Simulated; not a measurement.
Coulomb parameter of the 4f shell of the ytterbium ion Yb+ in the model configuration [Xe] 4f12 6s1 6p2, as a second difference U = [E(n + 0.5) + E(n - 0.5) - 2 E(n)] / (0.5)^2 with all orbitals relaxed. "Bare": the charge of the atom changes with n. "Screened": the 6p shell takes up the change at fixed total charge, which measures U(4f,4f) + U(6p,6p) - 2 U(4f,6p). All-electron calculation, scalar-relativistic Kohn-Sham, PBE, spin-unpolarised, spherical densities, finite nucleus; Fermi nuclear charge, rms radius 5.3108 fm. Program: a radial shooting solver on a logarithmic mesh with Libxc functionals. Estimate both.

Answer. U(bare) = 18.878 eV, U(screened by 6p) = 10.761 eV, against the Slater integral F0(4f,4f) = 36.080 eV with frozen orbitals.

Timing: 5 timed runs behind this took 0.12 to 0.13 s of wall time each (median 0.12 s), on one thread (processor not recorded).
